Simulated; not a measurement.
A set of 12 reactions (germylene extrusion), with CCSD(T)/CBS values in kJ/mol:

```json
{"reaction": "`[OH][GeH2][OH]` → `[GeH2]` + `OO`", "ΔE": "574.0"}
{"reaction": "`[OH][GeH2][OH]` → `[OH][GeH]` + H₂O", "ΔE": "135.9"}
{"reaction": "`C[NH][GeH2][CH3]` → `[CH3][GeH]` + CH₃NH₂", "ΔE": "166.5"}
{"reaction": "`C[O][GeH2][CH3]` → `COC` + `[GeH2]`", "ΔE": "271.4"}
{"reaction": "`FC#[C][GeH3]` → `C#CF` + `[GeH2]`", "ΔE": "192.2"}
{"reaction": "`C=C[CH2][GeH2][F]` → `C=CCF` + `[GeH2]`", "ΔE": "306.3"}
{"reaction": "`C[O][GeH]([Cl])[S]C` → `C[O][Ge][S]C` + HCl", "ΔE": "125.8"}
{"reaction": "`C[O][GeH]([Cl])[S]C` → `C[O][Ge][Cl]` + CH₃SH", "ΔE": "88.7"}
{"reaction": "`[CH3][GeH2][C]#CF` → `C#CF` + `[CH3][GeH]`", "ΔE": "191.6"}
{"reaction": "`BC[S][GeH2][F]` → `[F][GeH]` + `BCS`", "ΔE": "173.1"}
{"reaction": "`F[C](F)(F)[Ge]([Cl])([Cl])[Cl]` → `[Cl][Ge][Cl]` + `FC(F)(F)Cl`", "ΔE": "133.3"}
{"reaction": "`[OH][GeH]([F])[GeH3]` → GeH₄ + `[OH][Ge][F]`", "ΔE": "54.2"}
```

Program: an electronic-structure code. Geometries: PBE0-D4/def2-TZVP. ΔE: electronic, gas phase. CCSD(T)/CBS is the MP2 limit (def2-TZVPP, def2-QZVPP) plus CCSD(T) − MP2 in def2-TZVPP, frozen cores. This one scheme is used for every species. DFT in def2-TZVPP. B3LYP here is the variant with VWN-RPA as its local correlation; programs differ in this. For Ge outer-core shells are correlated without core-valence functions, which leaves a few kJ/mol of doubt a bond. Scalar relativity is left out up to krypton. One conformer a species, not always the lowest.

Give the mean, mean absolute and largest difference (level minus CCSD(T)/CBS, kJ/mol) for: PBE-D4, r2SCAN-D4, ωB97X-V, ωB97M-V, B2PLYP, PBE, r2SCAN, PBE0, B3LYP, HF/def2-TZVPP, SCS-MP2/def2-TZVPP, CCSD/def2-TZVPP, HF/def2-QZVPP, SCS-MP2/def2-QZVPP. (Estimate.)

The calculation gave: 
| level | mean | mean absolute | largest |
| --- | --- | --- | --- |
| PBE-D4 | -13.4 | 13.4 | -39.1 |
| r2SCAN-D4 | 8.4 | 8.4 | 13.1 |
| ωB97X-V | 5.3 | 7.5 | 15.6 |
| ωB97M-V | -9.6 | 9.6 | -19.7 |
| B2PLYP | -10.2 | 10.2 | -16.5 |
| PBE | -21.7 | 21.7 | -44.3 |
| r2SCAN | 6.1 | 6.2 | 11.8 |
| PBE0 | -5.1 | 5.7 | -19.2 |
| B3LYP | -33.2 | 33.2 | -42.0 |
| HF/def2-TZVPP | -12.3 | 15.5 | -36.2 |
| SCS-MP2/def2-TZVPP | 12.5 | 12.5 | 18.7 |
| CCSD/def2-TZVPP | 5.4 | 6.5 | 16.2 |
| HF/def2-QZVPP | -13.5 | 16.5 | -35.6 |
| SCS-MP2/def2-QZVPP | 8.7 | 8.7 | 20.0 |

The largest T1 diagnostic in the set is 0.016, for `[OH][GeH]` (customary mark 0.02).

CCSD(T)/CBS is a level of theory with its own doubt, and the functionals carry their triple-zeta basis error, so these figures describe this set and don't rank the functionals.

Wall times of runs on species here (2 to 13 atoms): PBE-D4/def2-TZVPP single point (29 runs), 0.25 to 9 s each on 2 to 4 threads, plus one NVIDIA H100 GPU for 2 of the runs; wB97X-V/def2-TZVPP single point (29 runs), 0.5 to 10 s each on 2 to 4 threads, plus one NVIDIA H100 GPU for 2 of the runs; PBE0-D4/def2-TZVP relaxation (29 runs), 0.65 to 80 s each on 2 to 4 threads, plus one NVIDIA H100 GPU for 2 of the runs; PBE0-D4/def2-TZVP vibrational analysis (27 runs), 0.8 s to 3.7 min each on 2 to 4 threads, plus one NVIDIA H100 GPU for one of the runs. They ran on various AMD EPYC, Arm Neoverse and Intel Xeon processors (where recorded). Some hosts and some GPUs were shared, and the program was a development build.
